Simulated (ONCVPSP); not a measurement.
**Logarithmic derivatives: H (Z = 1), ONCV**

ONCVPSP 4.0.1 input, shortened (lines: element, Z, core and valence counts, functional; n l f; lmax; l rc ep ncon nbas qcut; lloc lpopt rc5 dvloc0; l nproj debl; icmod fcfact rcfact), LDA (Perdew-Wang 92), scalar-relativistic:

```
  H 1.00    0    1  -001012      upf
    1    0    1.00
    1
    0    1.45    0.00    4    8    7.30
    1    1.45    0.12    4    7    6.70
    4    5    1.30    0.00
    0    1    3.90
    1    2    0.80
    0    0.00    0.00
```

The phase is arctan(r·R′/R) of the radial function R(r), unwrapped; energies in Ha, scanned from -2 to 5 Ha. A pole is an energy at which the radial function vanishes at the test radius. The pseudo phase is shifted by a multiple of π to meet the all-electron one at the reference energy, and phase errors are pseudo minus all-electron; the curves can meet again beyond the range given. Levels narrower than the energy grid can be missing from the lists of poles.

| channel | radius (bohr) | reference energy (Ha) | poles, all-electron | poles, pseudo | unbroken range about the reference energy with phases within 0.05 rad | phase error 1 Ha above the reference energy (rad) |
| --- | --- | --- | --- | --- | --- | --- |
| s | 1.47 | -0.23 | 0.80 | 0.81 | below 2.2 | +0.003 |
| p | 1.47 | 0.12 | 3.69 | 3.69 | the whole range | +0.000 |

Phases in the s channel:

| E (Ha) | all-electron | pseudo |
| --- | --- | --- |
| -1.98 | 0.971 | 0.972 |
| -1.80 | 0.912 | 0.913 |
| -1.62 | 0.837 | 0.839 |
| -1.44 | 0.739 | 0.741 |
| -1.26 | 0.607 | 0.609 |
| -1.08 | 0.425 | 0.428 |
| -0.90 | 0.179 | 0.181 |
| -0.72 | -0.133 | -0.131 |
| -0.54 | -0.468 | -0.467 |
| -0.36 | -0.765 | -0.765 |
| -0.18 | -0.996 | -0.996 |
| 0.00 | -1.167 | -1.167 |
| 0.18 | -1.295 | -1.294 |
| 0.36 | -1.394 | -1.393 |
| 0.54 | -1.475 | -1.472 |
| 0.72 | -1.543 | -1.540 |
| 0.90 | -1.604 | -1.600 |
| 1.08 | -1.661 | -1.655 |
| 1.26 | -1.718 | -1.709 |
| 1.44 | -1.776 | -1.764 |
| 1.62 | -1.839 | -1.823 |
| 1.80 | -1.910 | -1.888 |
| 1.98 | -1.996 | -1.964 |
| 2.16 | -2.104 | -2.058 |
| 2.34 | -2.246 | -2.176 |
| 2.52 | -2.439 | -2.333 |
| 2.70 | -2.700 | -2.543 |
| 2.88 | -3.029 | -2.818 |
| 3.06 | -3.375 | -3.143 |
| 3.24 | -3.672 | -3.462 |
| 3.42 | -3.896 | -3.727 |
| 3.60 | -4.058 | -3.926 |
| 3.78 | -4.175 | -4.072 |
| 3.96 | -4.263 | -4.180 |
| 4.14 | -4.331 | -4.262 |
| 4.32 | -4.385 | -4.326 |
| 4.50 | -4.429 | -4.378 |
| 4.68 | -4.466 | -4.420 |
| 4.86 | -4.497 | -4.456 |

The ONCVPSP run behind this took 1.2 s of wall time on one thread (processor not recorded).
